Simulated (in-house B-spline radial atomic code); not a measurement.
# PBE0 excitations of Sg VII (Sg6+)

Method: PBE0. Computed with a B-spline radial code for spherical atoms: linear response of the closed shell [Rn] 5f14 with the functional's adiabatic kernel; scalar-relativistic (spin-free one-electron X2C), finite nucleus, no spin-orbit coupling, no double excitations, S, P, D and F terms only; shells from n = 4 respond. Only terms of natural parity with L up to 3 were computed.

Spin-orbit coupling is strong here, so these LS terms don't match observed levels.

Command:
```bash
python run_td.py task.json out
```
Settings (radii: box in bohr, nucleus in fm):
```
Z                        106
electrons                100
configuration            [Rn] 5f14
hamiltonian              x2c
method                   pbe0
box_radius               14.35
rms_radius               5.96664
intervals                69
```

Run time, properties included: 7.7 s on 1 thread of Intel(R) Xeon(R) Platinum 8259CL CPU @ 2.50GHz (Skylake/Cascade Lake), with other jobs on the host.

The lowest states, in the order of their Tamm-Dancoff energies; the method's threshold (minus the highest occupied level) is 101.88 eV. Labels give the largest channel, * marks a mixed state, and oscillator strengths are full-response dipole values. Semilocal kernels can invert the small singlet-triplet splittings of Rydberg terms. Energies in eV:

```json
{"state": "5f → 6d 3P", "full response": "33.86", "Tamm-Dancoff": "33.92", "oscillator strength": "-"}
{"state": "5f → 6d 3F", "full response": "?", "Tamm-Dancoff": "?", "oscillator strength": "-"}
{"state": "5f → 6d 1F", "full response": "35.49", "Tamm-Dancoff": "35.50", "oscillator strength": "-"}
{"state": "5f → 6d 1P", "full response": "36.61", "Tamm-Dancoff": "36.82", "oscillator strength": "0.232"}
{"state": "5f → 7s 3F", "full response": "39.85", "Tamm-Dancoff": "39.86", "oscillator strength": "-"}
{"state": "5f → 7s 1F", "full response": "40.09", "Tamm-Dancoff": "40.10", "oscillator strength": "-"}
{"state": "6p → 6d 3P", "full response": "42.55", "Tamm-Dancoff": "42.62", "oscillator strength": "-"}
{"state": "6p → 6d 3F", "full response": "43.13", "Tamm-Dancoff": "43.20", "oscillator strength": "-"}
{"state": "6p → 6d 1F", "full response": "?", "Tamm-Dancoff": "?", "oscillator strength": "-"}
{"state": "6p → 7s 3P", "full response": "48.76", "Tamm-Dancoff": "48.77", "oscillator strength": "-"}
{"state": "6p → 7s 1P*", "full response": "48.89", "Tamm-Dancoff": "49.09", "oscillator strength": "0.107"}
```

(1) Where does 6p → 6d 1F lie?

(2) Where does 5f → 6d 3F lie?

(3) How large is the singlet-triplet splitting of 5f → 6d (F terms) in Tamm-Dancoff?

(4) What polarisabilities and dispersion coefficient does the method give?

## Answers

(1) At 45.06 eV in full response, 45.10 eV in Tamm-Dancoff.

(2) At 34.68 eV in full response, 34.71 eV in Tamm-Dancoff.

(3) 0.785 eV, from the unrounded values.

(4) Dipole 2.93 bohr³, quadrupole 3.742 bohr⁵, C6 16.24 hartree·bohr⁶ for two such species.
